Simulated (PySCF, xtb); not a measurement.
One start, two levels: C2H4FSi (charge -1), drawn as C/C=[Si-]\F.

```xyz
8

C      0.5528    -0.2395    -0.5651
Si     0.5639     1.3073    -1.2100
F     -0.4065     2.5118    -0.5381
C     -0.3108    -0.5767     0.6082
H      1.1834    -1.0026    -1.0097
H     -1.3791    -0.4073     0.3563
H     -0.0313     0.0515     1.4802
H     -0.1724    -1.6445     0.8782
```
Charge -1, spin multiplicity 1.

With GFN2-xTB (xtb) the first stationary point (first-order saddle, 193i cm⁻¹; Cs, probably held by the symmetry of the start) lies 12.9 kcal/mol below the start; after following the imaginary mode down by a further 1.75 kcal/mol, the intended bonds are there; point group Cs.

What does PBE-D3(BJ)/def2-SVPD, restricted, density fitting as run in PySCF give from the same start?

The same connectivity: the first stationary point (first-order saddle, 185i cm⁻¹; Cs, probably held by the symmetry of the start) lies 14.2 kcal/mol below the start; after following the imaginary mode down by a further 1.80 kcal/mol, the intended bonds are there; point group Cs.
Distances (Å): C1–Si2 1.776, C1–C4 1.509, C1–H5 1.112, Si2–F3 1.766, C4–H6 1.110, C4–H7 1.119, C4–H8 1.119; angles (°): Si2–C1–C4 130.7, Si2–C1–H5 114.1, C4–C1–H5 115.2, C1–Si2–F3 103.1, C1–C4–H6 110.6, C1–C4–H7 113.5, C1–C4–H8 113.5, H6–C4–H7 106.7, H6–C4–H8 106.7, H7–C4–H8 105.3.  Bonds are judged by distance (1.2 times the sum of covalent radii, 1.32 for bridging hydrogen, 1.5 where pieces are held stiffly; atoms across a flat four-ring of two O, N, S or halogen bridges, and doubly bridged s-block atoms, are not joined).
